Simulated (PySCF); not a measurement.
C2H8FNSi, SMILES C[Si](C)(N)F.

Coordinates come from a ωB97X-D3(BJ)/def2-SVP optimisation. This is a generated structure with no PubChem entry under its InChIKey; it may be hypothetical. One conformer was computed; it need not be the lowest.

Two levels are set side by side: PBE/def2-TZVP (PySCF) and ωB97X/def2-TZVP (PySCF). Same geometry, gas phase. Differences are taken from unrounded values.

```json
[
 {"quantity": "orbital gap (eV)", "ωB97X": "13.01"},
 {"quantity": "highest occupied level (eV)", "ωB97X": "-10.25"},
 {"quantity": "lowest empty level (eV)", "ωB97X": "2.75"},
 {"quantity": "dipole moment (D)", "ωB97X": "1.64"},
 {"quantity": "mean polarisability (bohr³)", "ωB97X": "54.7"}
]
```

**Question.** What does PBE give, and how far is it from ωB97X? (The exact figures need the calculation; the answer reports its results.)

**Answer.** 
| quantity | PBE | PBE minus ωB97X |
|---|---|---|
| orbital gap (eV) | 6.18 | -6.82 |
| highest occupied level (eV) | -6.21 | 4.05 |
| lowest empty level (eV) | -0.02 | -2.77 |
| dipole moment (D) | 1.60 | -0.03 |
| mean polarisability (bohr³) | 57.7 | 3.0 |

Without exact exchange PBE keeps part of each electron's self-repulsion, which lifts occupied levels and narrows the gap. PBE's more diffuse valence density responds more strongly to a field. Differences between two approximate levels are no errors against the true value.

Rough cost on one machine, each run with all the roots and properties that it gave: ωB97X against PBE within a factor of 2.
